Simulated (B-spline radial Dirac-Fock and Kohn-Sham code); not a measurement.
These are calculated numbers from an atomic code on a B-spline grid; the model is configuration-average Dirac-Fock orbitals.

Question: This computed X-ray form factor belongs to an atom or ion in its tabulated ground configuration. Which?

| sin θ/λ (Å⁻¹) | f₀ |
| --- | --- |
| 0.05 | 40.921 |
| 0.1 | 40.684 |
| 0.15 | 40.295 |
| 0.35 | 37.407 |
| 0.6 | 31.907 |
| 0.9 | 25.122 |
| 1.2 | 20.002 |
| 1.4 | 17.609 |
| 2 | 12.899 |

Answer: Tm²⁸⁺, with 41 electrons in [Kr] 4d5. f₀ tends to the number of electrons as s goes to zero, which the first rows give only roughly, and the rate of fall reflects the nuclear charge, 69.

Question: This computed X-ray form factor belongs to an atom or ion in its tabulated ground configuration. Which?

```
sin θ/λ (Å⁻¹)      f₀
         0.09  20.985
         0.11  20.978
         0.16  20.953
         0.19  20.934
          0.4  20.709
         0.99  19.308
         1.43  17.696
         2.49  13.116
         4.33   7.524
```

Answer: Am⁷⁴⁺, with 21 electrons in [Ar] 3d3. f₀ tends to the number of electrons as s goes to zero, which the first rows give only roughly, and the rate of fall reflects the nuclear charge, 95.
